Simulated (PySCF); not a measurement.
**Correlation energy of Hs⁹⁰⁺ (hassium, charge +90)**

[Ar], closed-shell 1S. All numbers are calculated (PySCF 2.14, the non-relativistic Hamiltonian (point nucleus), in an even-tempered Gaussian basis (16 s from 37 bohr⁻², ratio 2.5; 10 p from 48 bohr⁻², ratio 2.5; 4 d from 190 bohr⁻², ratio 2.7; 4 f from 280 bohr⁻², ratio 2.7)). Frozen: 1s2; 16 electrons correlated; the 17 highest virtual orbitals of each spin left out.

```csv
level,correlation energy (mhartree)
CCSD,-638.72
(T),-0.39
CCSD(T),-639.11
```

Diagnostics: T1 = 7.9e-05, D1 = 0.0002, largest double amplitude 0.008.

A non-relativistic calculation at this Z misses sizeable relativistic shifts.

Cost of the coupled-cluster step: about 4 core-seconds, for 16 correlated electrons.

At this charge a non-relativistic calculation is a model, useful for the Z dependence of the correlation energy.
